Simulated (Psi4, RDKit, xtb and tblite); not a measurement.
Conformational energy of SMILES CCc1ccc(C=O)cc1 (C₉H₁₀O). Scanned: dihedral C1–C2–C3–C4; all other coordinates were relaxed at GFN2-xTB. Points at φ and −φ are mirror images. Heavy atoms are numbered in the order of the SMILES CCc1ccc(C=O)cc1, hydrogens after them in the order of the atoms that carry them; the mirror image has the same energies with the sign of each dihedral reversed.

Levels: MMFF94 // GFN2-xTB (RDKit); GFN2-xTB (xtb and tblite); PBE-D3(BJ)/def2-SVP // GFN2-xTB (Psi4).

Energies relative to the lowest point of each profile, in kcal/mol; the last columns give the difference from PBE-D3(BJ):

```json
[
 {"φ / °": "-160", "MMFF94": "1.16", "GFN2-xTB": "1.17", "PBE-D3(BJ)/def2-SVP": "0.57", "MMFF94 − PBE-D3(BJ)/def2-SVP": "0.59", "GFN2-xTB − PBE-D3(BJ)/def2-SVP": "0.60"},
 {"φ / °": "-140", "MMFF94": "0.83", "GFN2-xTB": "1.02", "PBE-D3(BJ)/def2-SVP": "0.70", "MMFF94 − PBE-D3(BJ)/def2-SVP": "0.13", "GFN2-xTB − PBE-D3(BJ)/def2-SVP": "0.31"},
 {"φ / °": "-120", "MMFF94": "0.32", "GFN2-xTB": "0.45", "PBE-D3(BJ)/def2-SVP": "0.38", "MMFF94 − PBE-D3(BJ)/def2-SVP": "-0.05", "GFN2-xTB − PBE-D3(BJ)/def2-SVP": "0.08"},
 {"φ / °": "-100", "MMFF94": "0.00", "GFN2-xTB": "0.03", "PBE-D3(BJ)/def2-SVP": "0.04", "MMFF94 − PBE-D3(BJ)/def2-SVP": "-0.04", "GFN2-xTB − PBE-D3(BJ)/def2-SVP": "-0.01"},
 {"φ / °": "-80", "MMFF94": "0.00", "GFN2-xTB": "0.00", "PBE-D3(BJ)/def2-SVP": "0.00", "MMFF94 − PBE-D3(BJ)/def2-SVP": "0.00", "GFN2-xTB − PBE-D3(BJ)/def2-SVP": "0.00"},
 {"φ / °": "-60", "MMFF94": "0.39", "GFN2-xTB": "0.43", "PBE-D3(BJ)/def2-SVP": "0.31", "MMFF94 − PBE-D3(BJ)/def2-SVP": "0.08", "GFN2-xTB − PBE-D3(BJ)/def2-SVP": "0.12"},
 {"φ / °": "-40", "MMFF94": "0.91", "GFN2-xTB": "1.02", "PBE-D3(BJ)/def2-SVP": "0.70", "MMFF94 − PBE-D3(BJ)/def2-SVP": "0.21", "GFN2-xTB − PBE-D3(BJ)/def2-SVP": "0.33"},
 {"φ / °": "-20", "MMFF94": "1.16", "GFN2-xTB": "1.16", "PBE-D3(BJ)/def2-SVP": "0.62", "MMFF94 − PBE-D3(BJ)/def2-SVP": "0.54", "GFN2-xTB − PBE-D3(BJ)/def2-SVP": "0.54"},
 {"φ / °": "0", "MMFF94": "1.17", "GFN2-xTB": "1.14", "PBE-D3(BJ)/def2-SVP": "0.46", "MMFF94 − PBE-D3(BJ)/def2-SVP": "0.71", "GFN2-xTB − PBE-D3(BJ)/def2-SVP": "0.68"},
 {"φ / °": "20", "MMFF94": "1.16", "GFN2-xTB": "1.16", "PBE-D3(BJ)/def2-SVP": "0.62", "MMFF94 − PBE-D3(BJ)/def2-SVP": "0.54", "GFN2-xTB − PBE-D3(BJ)/def2-SVP": "0.54"},
 {"φ / °": "40", "MMFF94": "0.91", "GFN2-xTB": "1.02", "PBE-D3(BJ)/def2-SVP": "0.70", "MMFF94 − PBE-D3(BJ)/def2-SVP": "0.21", "GFN2-xTB − PBE-D3(BJ)/def2-SVP": "0.33"},
 {"φ / °": "60", "MMFF94": "0.39", "GFN2-xTB": "0.43", "PBE-D3(BJ)/def2-SVP": "0.31", "MMFF94 − PBE-D3(BJ)/def2-SVP": "0.08", "GFN2-xTB − PBE-D3(BJ)/def2-SVP": "0.12"},
 {"φ / °": "80", "MMFF94": "0.00", "GFN2-xTB": "0.00", "PBE-D3(BJ)/def2-SVP": "0.00", "MMFF94 − PBE-D3(BJ)/def2-SVP": "0.00", "GFN2-xTB − PBE-D3(BJ)/def2-SVP": "0.00"},
 {"φ / °": "100", "MMFF94": "0.00", "GFN2-xTB": "0.03", "PBE-D3(BJ)/def2-SVP": "0.04", "MMFF94 − PBE-D3(BJ)/def2-SVP": "-0.04", "GFN2-xTB − PBE-D3(BJ)/def2-SVP": "-0.01"},
 {"φ / °": "120", "MMFF94": "0.32", "GFN2-xTB": "0.45", "PBE-D3(BJ)/def2-SVP": "0.38", "MMFF94 − PBE-D3(BJ)/def2-SVP": "-0.05", "GFN2-xTB − PBE-D3(BJ)/def2-SVP": "0.08"},
 {"φ / °": "140", "MMFF94": "0.83", "GFN2-xTB": "1.02", "PBE-D3(BJ)/def2-SVP": "0.70", "MMFF94 − PBE-D3(BJ)/def2-SVP": "0.13", "GFN2-xTB − PBE-D3(BJ)/def2-SVP": "0.31"},
 {"φ / °": "160", "MMFF94": "1.16", "GFN2-xTB": "1.17", "PBE-D3(BJ)/def2-SVP": "0.57", "MMFF94 − PBE-D3(BJ)/def2-SVP": "0.59", "GFN2-xTB − PBE-D3(BJ)/def2-SVP": "0.60"},
 {"φ / °": "180", "MMFF94": "1.18", "GFN2-xTB": "1.15", "PBE-D3(BJ)/def2-SVP": "0.37", "MMFF94 − PBE-D3(BJ)/def2-SVP": "0.81", "GFN2-xTB − PBE-D3(BJ)/def2-SVP": "0.78"}
]
```

MMFF94 is furthest from PBE-D3(BJ)/def2-SVP at 180 (0.81 kcal/mol, above); its mean absolute difference over the points is 0.27 kcal/mol.

GFN2-xTB is furthest from PBE-D3(BJ)/def2-SVP at 180 (0.78 kcal/mol, above); its mean absolute difference over the points is 0.30 kcal/mol.
